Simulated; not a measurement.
A set of 12 reactions (ligand exchange), with CCSD(T)/CBS values in kJ/mol:

```
                                                                   reaction      ΔE
       `[CH3][AlH][NH]C[SiH3]` + `N=C=O` → `[CH3][AlH][N]=C=O` + `NC[SiH3]`   -54.6
                         `[CH3][InH][CH2]F` + HBr → `[CH3][InH][Br]` + `CF`  -196.6
     `[NH2][Al]([NH2])[Br]` + `O[SiH3]` → `[NH2][Al]([NH2])[O][SiH3]` + HBr     8.2
                              `N[SiH]([SiH3])S` + NH₃ → `N[SiH](N)S` + SiH₄   -73.1
                   `[CH3][Ga]([F])[SH]` + CH₃OH → `C[O][Ga]([F])[SH]` + CH₄   -53.1
`[BH2][AlH][N](C)[SiH3]` + `C[SiH2]O` → `[BH2][AlH][O][SiH2]C` + `CN[SiH3]`   -61.7
                    `[OH][InH][B](Cl)Cl` + HBr → `ClB(Cl)Br` + `[OH][InH2]`   -66.8
                     `[OH][Al]([OH])[Br]` + H–F → `[OH][Al]([F])[Br]` + H₂O   -44.9
                                      `OB(O)S` + `O=CO` → `O=COB(O)S` + H₂O     9.3
              `[CH3][Ga]([F])[SiH3]` + `CCO` → `CC[O][Ga]([CH3])[F]` + SiH₄   -50.7
                   `C[SiH2]N[SiH](O)O` + CH₃OH → `CO[SiH](O)O` + `C[SiH2]N`   -36.0
                                  `BOCCC` + `N[SiH3]` → `BN[SiH3]` + `CCCO`    10.9
```

Computed with an electronic-structure code on PBE0-D4/def2-TZVP structures; ΔE is electronic, products minus reactants. CCSD(T)/CBS is the MP2 limit (def2-TZVPP, def2-QZVPP) plus CCSD(T) − MP2 in def2-TZVPP, frozen cores. This one scheme is used for every species. Functionals use def2-TZVPP. B3LYP here is the variant with VWN-RPA as its local correlation; programs differ in this. Elements past krypton have def2 core potentials. For Br, Ga, In outer-core shells are correlated without core-valence functions, which leaves a few kJ/mol of doubt a bond. Scalar relativity is left out up to krypton. One conformer a species, not always the lowest.

(1) Give the mean, mean absolute and largest difference (level minus CCSD(T)/CBS, kJ/mol) for: PBE-D4, r2SCAN-D4, PBE0-D4, B3LYP-D4, ωB97M-V, PBE, r2SCAN, PBE0, CCSD(T)/def2-TZVPP, HF/def2-QZVPP, MP2/def2-QZVPP, SCS-MP2/def2-QZVPP, MP2/CBS(def2), CCSD/CBS(def2). (Estimate.)

The largest T1 diagnostic in the set is 0.018, for `N=C=O` (customary mark 0.02).

CCSD(T)/CBS is a level of theory with its own doubt, and the functionals carry their triple-zeta basis error, so these figures describe this set and don't rank the functionals.

## Answers

(1) The calculation gave: 
| level | mean | mean absolute | largest |
| --- | --- | --- | --- |
| PBE-D4 | 6.7 | 7.2 | 18.7 |
| r2SCAN-D4 | 0.1 | 2.9 | -7.7 |
| PBE0-D4 | 3.9 | 5.0 | 15.4 |
| B3LYP-D4 | -0.6 | 3.0 | -5.8 |
| ωB97M-V | 0.1 | 2.6 | -6.3 |
| PBE | 6.3 | 6.8 | 20.1 |
| r2SCAN | 0.0 | 3.1 | -8.0 |
| PBE0 | 3.5 | 5.2 | 17.9 |
| CCSD(T)/def2-TZVPP | -0.4 | 2.6 | 6.3 |
| HF/def2-QZVPP | -11.0 | 13.8 | -28.3 |
| MP2/def2-QZVPP | -2.2 | 3.2 | -9.3 |
| SCS-MP2/def2-QZVPP | -3.5 | 4.4 | -11.1 |
| MP2/CBS(def2) | -1.8 | 2.9 | -6.8 |
| CCSD/CBS(def2) | -1.2 | 1.8 | -4.7 |

Wall-clock times of runs on species here (2 to 15 atoms): PBE-D4/def2-TZVPP single point (43 runs), 0.2 to 14 s each on 2 to 4 threads, plus one NVIDIA H100 GPU for 2 of the runs; B3LYP-D4/def2-TZVPP single point (43 runs), 0.25 to 11 s each on 2 to 4 threads, plus one NVIDIA H100 GPU for 2 of the runs; B97M-V/def2-TZVPP single point (37 runs), 0.45 to 19 s each on 2 to 4 threads; CCSD(T)/def2-QZVPP single point (14 runs), 0.75 s to 8 min each on 2 to 4 threads, plus one NVIDIA H100 GPU for 3 of the runs; PBE0-D4/def2-TZVP relaxation (43 runs), 0.76 to 91 s each on 2 to 4 threads, plus one NVIDIA H100 GPU for 3 of the runs; PBE0-D4/def2-TZVP vibrational analysis (37 runs), 0.8 s to 3.1 min each on 2 to 4 threads, plus one NVIDIA H100 GPU for one of the runs. They ran on various AMD EPYC, Arm Neoverse and Intel Xeon processors (where recorded). Some hosts and some GPUs were shared, so the times are rough. The program was a development build.
